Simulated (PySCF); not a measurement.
In(NH3)Et3: computed shieldings and shifts

In(NH3)Et3, C6H18InN.

Cartesian coordinates in Å; atom numbers follow the order of the lines, from 1:
```xyz
26

In    0.000    0.033   -0.567
N    -0.043   -0.105    1.864
H    -0.264   -1.051    2.173
H    -0.741    0.520    2.265
H     0.860    0.145    2.265
C     2.194   -0.010   -0.717
C     2.840   -1.237   -0.083
H     2.591    0.915   -0.263
H     2.465    0.050   -1.785
H     3.942   -1.239   -0.168
H     2.614   -1.320    0.995
H     2.483   -2.173   -0.544
C    -1.043    1.965   -0.683
C    -0.347    3.094    0.069
H    -2.073    1.826   -0.312
H    -1.148    2.230   -1.749
H    -0.889    4.055    0.005
H    -0.234    2.873    1.145
H     0.670    3.276   -0.316
C    -1.134   -1.824   -0.882
C    -2.499   -1.843   -0.202
H    -0.515   -2.670   -0.536
H    -1.251   -1.973   -1.969
H    -3.049   -2.788   -0.363
H    -2.424   -1.713    0.893
H    -3.148   -1.029   -0.564
```

GIAO calculations in PySCF 2.14 on the PBE0-D3(BJ)/def2-SVP structure: isolated species, scalar relativity only through the core potential, equivalent atoms averaged; basis pcSseg-1 (def2-TZVP on In).

(1) Give the isotropic shieldings (ppm) with PBE0, wB97X-D.

(2) And the chemical shifts, against references computed in the same way?

(3) Which part of the shielding of N2 depends on the functional?

Answers

(1) 
```csv
atoms,environment,PBE0,wB97X-D
N2,"nitrogen bonded to In, 3 H",247.8,247.5
C7/C14/C21,"carbon bonded to C, 3 H",169.6,169.9
C6/C13/C20,"carbon bonded to C, In, 2 H",183.0,184.9
H10/H11/H12/H17/H18/H19/H24/H25/H26,hydrogen on a carbon bonded to C,30.11,30.27
H3/H4/H5,hydrogen on a nitrogen bonded to In,30.17,30.24
H8/H9/H15/H16/H22/H23,"hydrogen on a carbon bonded to C, In",30.92,31.11
HOMO–LUMO gap (eV),–,5.87,9.37
```

(2) 
```json
{"atoms": "N2", "nucleus, reference": "15N, NH3", "PBE0": "17.8", "wB97X-D": "16.5"}
{"atoms": "C7/C14/C21", "nucleus, reference": "13C, TMS", "PBE0": "14.8", "wB97X-D": "14.6"}
{"atoms": "C6/C13/C20", "nucleus, reference": "13C, TMS", "PBE0": "1.4", "wB97X-D": "-0.3"}
{"atoms": "H10/H11/H12/H17/H18/H19/H24/H25/H26", "nucleus, reference": "1H, TMS", "PBE0": "1.16", "wB97X-D": "1.11"}
{"atoms": "H3/H4/H5", "nucleus, reference": "1H, TMS", "PBE0": "1.10", "wB97X-D": "1.14"}
{"atoms": "H8/H9/H15/H16/H22/H23", "nucleus, reference": "1H, TMS", "PBE0": "0.34", "wB97X-D": "0.27"}
```

(3) Diamagnetic: PBE0 319, wB97X-D 319 ppm; paramagnetic: PBE0 -71, wB97X-D -72 ppm.

In is described by an effective core potential, so it has no shielding of its own here; spin–orbit effects on the atoms bonded to it, which can be large, are absent, and the values of these neighbours are rough. Experimental scales use liquid or dissolved standards, which lie at an offset from isolated NH3 (liquid NH3: subtract about 20 ppm).

Wall times with 26 atoms in the input: wB97X-D/pcSseg-1 In:def2-TZVP NMR shielding, 3.2 min; PBE0/pcSseg-1 In:def2-TZVP NMR shielding, 3.3 min. They ran on one thread of AMD EPYC. This isn't a like-for-like benchmark. The hosts were shared with other jobs, which can slow a run.
